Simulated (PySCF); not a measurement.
Levels of Rf⁹³⁺ from EOM-EA-GCCSD

Reference: closed-shell Rf⁹⁴⁺, [Ne]; one electron is added. Calculated with PySCF 2.14, two-component X2C-1e with screened spin-orbit coupling, an uncontracted even-tempered set (16 s from 25 bohr⁻², ratio 2.6; 14 p from 33 bohr⁻², ratio 2.6; 6 d from 33 bohr⁻², ratio 2.8; 3 f from 670 bohr⁻², ratio 2.8); frozen 1s2; the 44 highest virtual spinors dropped; of the others 52 kept and the rest restored at second order. No Breit or QED terms. Binding energies in eV.

| level | Koopmans |
| --- | --- |
| 3s1/2 | 16688.8 |
| 3p1/2 | 16405.4 |
| 3p3/2 | 14359.0 |
| 3d3/2 | 14065.2 |
| 3d5/2 | 13662.9 |

How does correlation move these levels?

3s1/2: second order 16690.0, EOM-CCSD 16690.0; 3p1/2: second order 16406.8, EOM-CCSD 16406.8; 3p3/2: second order 14360.0, EOM-CCSD 14360.0; 3d3/2: second order 14066.1, EOM-CCSD 14066.1; 3d5/2: second order 13663.6, EOM-CCSD 13663.6.

For comparison, the ionisation energy of Rf⁹³⁺ is 16700 ± 400 eV (theoretical estimate listed by NIST; NIST Atomic Spectra Database, ionization energies).

Only part of the computed levels is shown.
